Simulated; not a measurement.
Am LXXIII, configuration [Ar] 3d5 (the NIST ground configuration). Method: scalar-relativistic Kohn-Sham, PBE, spin-polarised, spherical densities, finite nucleus; open shells are filled with parallel spins first (spin-orbit coupling, left out, can overturn this in heavy ions); Fermi nuclear charge, rms radius 5.9048 fm; computed with a radial shooting solver on a logarithmic mesh with Libxc functionals.

Normalised radial functions P(r) = r R(r), r in bohr:

r	2p down	3s up	3p down
0.0007295	0.0272	0.5325	0.0152
0.000816	0.0325	0.5718	0.0182
0.0009054	0.0383	0.6101	0.0215
0.001005	0.0451	0.6501	0.0253
0.001124	0.0539	0.6950	0.0302
0.001247	0.0636	0.7382	0.0356
0.001395	0.0759	0.7860	0.0426
0.001547	0.0895	0.8315	0.0501
0.001731	0.1068	0.8811	0.0598
0.001921	0.1258	0.9273	0.0704
0.002131	0.1481	0.9730	0.0829
0.002384	0.1764	1.0209	0.0987
0.002645	0.2075	1.0633	0.1161
0.002958	0.2469	1.1055	0.1380
0.003283	0.2898	1.1402	0.1619
0.003642	0.3399	1.1691	0.1898
0.004074	0.4030	1.1920	0.2248
0.004521	0.4714	1.2037	0.2626
0.005056	0.5570	1.2035	0.3098
0.00561	0.6490	1.1892	0.3605
0.006225	0.7546	1.1588	0.4184
0.006963	0.8851	1.1052	0.4896
0.007726	1.0233	1.0335	0.5645
0.008642	1.1920	0.9298	0.6553
0.009589	1.3681	0.8068	0.7491
0.01073	1.5793	0.6437	0.8603
0.0119	1.7955	0.4630	0.9724
0.01321	2.0303	0.2546	1.0916
0.01477	2.3017	0.0013	1.2257
0.01639	2.5677	-0.2566	1.3523
0.01833	2.8638	-0.5519	1.4858
0.02034	3.1410	-0.8329	1.6010
0.02257	3.4119	-1.1087	1.7005
0.02525	3.6852	-1.3833	1.7801
0.02801	3.9095	-1.5991	1.8178
0.03133	4.1042	-1.7671	1.8061
0.03477	4.2275	-1.8422	1.7348
0.03889	4.2839	-1.8136	1.5803
0.04315	4.2544	-1.6691	1.3554
0.04788	4.1391	-1.4012	1.0469
0.05355	3.9170	-0.9740	0.6221
0.05942	3.6248	-0.4598	0.1500
0.06646	3.2310	0.1923	-0.4225
0.07375	2.8111	0.8495	-0.9862
0.08183	2.3625	1.5071	-1.5460
0.09153	1.8770	2.1528	-2.0988
0.1016	1.4507	2.6358	-2.5216
0.1136	1.0427	2.9764	-2.8352
0.126	0.7267	3.0955	-2.9662
0.1399	0.4778	3.0191	-2.9317
0.1564	0.2830	2.7421	-2.7201
0.1736	0.1615	2.3503	-2.3922
0.1942	0.0808	1.8518	-1.9496
0.2154	0.0387	1.3822	-1.5102
0.241	0.0157	0.9292	-1.0631
0.2674	0.0061	0.5917	-0.7107
0.2967	0.0021	0.3454	-0.4380
0.3318	0.0006	0.1738	-0.2353
0.3682	0.0001	0.0823	-0.1193
0.4118	0.0000	0.0323	-0.0508
0.457	0.0000	0.0119	-0.0203

2p down: eigenvalue -24995 eV, 0 radial nodes, <r> = 0.0510 bohr, 90 % of the charge inside 0.0833 bohr. 3s up: eigenvalue -11056.5 eV, 2 radial nodes at r = 0.0148, 0.0644 bohr, <r> = 0.136 bohr, 90 % of the charge inside 0.198 bohr. 3p down: eigenvalue -9823.5 eV, 1 radial node at r = 0.0613 bohr, <r> = 0.139 bohr, 90 % of the charge inside 0.207 bohr.

The run behind this took 0.14 s of wall time on one thread (processor not recorded).
